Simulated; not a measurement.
# What each rung costs, and what it gives

Saddle point of CH$_{9}$AsOSi, singlet (CH₆OSi ([CH3][O][SiH3]) + AsH₃ → SiAsH₅ ([SiH3][AsH2]) + CH₄O ([CH3][OH]); bonds formed: Si1–As8, O2–H7; bonds broken: Si1–O2, H7–As8), PBE0-D4/def2-TZVP structure:

```
13
angstrom
Si 0.2349 0.1498 1.4196
O 0.6065 -0.2305 -0.3107
C 0.4646 -1.5338 -0.9100
H 1.0190 1.2362 2.0404
H -1.1581 -0.0290 1.8891
H 0.9261 -1.1131 1.8502
H 0.0209 0.5745 -0.6787
As -1.0364 2.2478 -0.0235
H -0.5912 -1.7495 -1.0789
H 1.0115 -1.5317 -1.8504
H 0.8943 -2.2611 -0.2252
H -0.2849 2.7046 -1.2733
H -2.1070 1.5358 -0.8487
```

Barriers are electronic and count from the start structure reached by relaxing down the imaginary mode.

Program: an electronic-structure code. Basis: as named in each row. Cores are frozen in the correlated methods. Filled d shells of the heavier atoms are correlated. The def2 sets are not built for correlating such inner shells, so the correlated values are less sure here. B3LYP uses VWN-RPA correlation. Extrapolation: Hartree–Fock as exp(−7.88 √X), correlation as X^−2.97.

Times are rough, for one single point on 8 threads of a shared host (Arm Neoverse V2).

The estimate by CCSD(T) at an estimated basis limit (MP2 extrapolated from triple and quadruple zeta, plus CCSD(T) − MP2 in triple zeta) is 1.854 eV.

| method | basis | time (s) | barrier (eV) | method less estimate |
| --- | --- | --- | --- | --- |
| HF | STO-3G | under 1 | 2.892 | 1.038 |
| PBE-D4 | STO-3G | under 1 | 1.480 | -0.374 |
| SPW92 | def2-SVP | under 1 | 1.126 | -0.728 |
| B3LYP-D4 | 6-31G | under 1 | 1.365 | -0.490 |
| PBE-D4 | def2-SVP | under 1 | 1.460 | -0.395 |
| PBE0-D4 | def2-SVP | under 1 | 1.625 | -0.229 |
| SPW92 | def2-TZVPP | under 1 | 1.194 | -0.660 |
| PBE-D4 | def2-TZVPP | 2 | 1.502 | -0.353 |
| BLYP-D4 | def2-TZVPP | 2 | 1.746 | -0.108 |
| B3LYP-D4 | def2-TZVPP | 2 | 1.861 | 0.007 |
| BHLYP-D4 | def2-TZVPP | 2 | 2.053 | 0.199 |
| PBE0-D4 | def2-TZVPP | 2 | 1.664 | -0.190 |
| CAM-B3LYP-D4 | def2-TZVPP | 2 | 1.958 | 0.103 |
| r2SCAN-D4 | def2-TZVPP | 3 | 1.697 | -0.157 |
| r2SCAN0-D4 | def2-TZVPP | 3 | 1.778 | -0.076 |
| wB97M-V | def2-SVP | 3 | 1.773 | -0.081 |
| B2PLYP | def2-TZVPP | 5 | 1.925 | 0.070 |
| PBE-QIDH | def2-TZVPP | 5 | 1.803 | -0.051 |
| wB97X-V | def2-TZVPP | 6 | 1.942 | 0.087 |
| CCSD(T) | def2-SVP | 6 | 2.068 | 0.214 |
| RPA on PBE | def2-TZVPP | 6 | 2.003 | 0.148 |
| wB97M-V | def2-TZVPP | 6 | 1.838 | -0.016 |
| B97M-V | def2-TZVPP | 7 | 1.959 | 0.105 |
| MP2 | def2-QZVPP | 26 | 1.800 | -0.054 |
| CCSD(T) | def2-TZVPP | 190 | 1.929 | 0.075 |

All methods are single points on the PBE0-D4 structures.

T1 diagnostic: at most 0.013.

Labels in which every atom is bracketed show which atoms are joined, not bond orders.
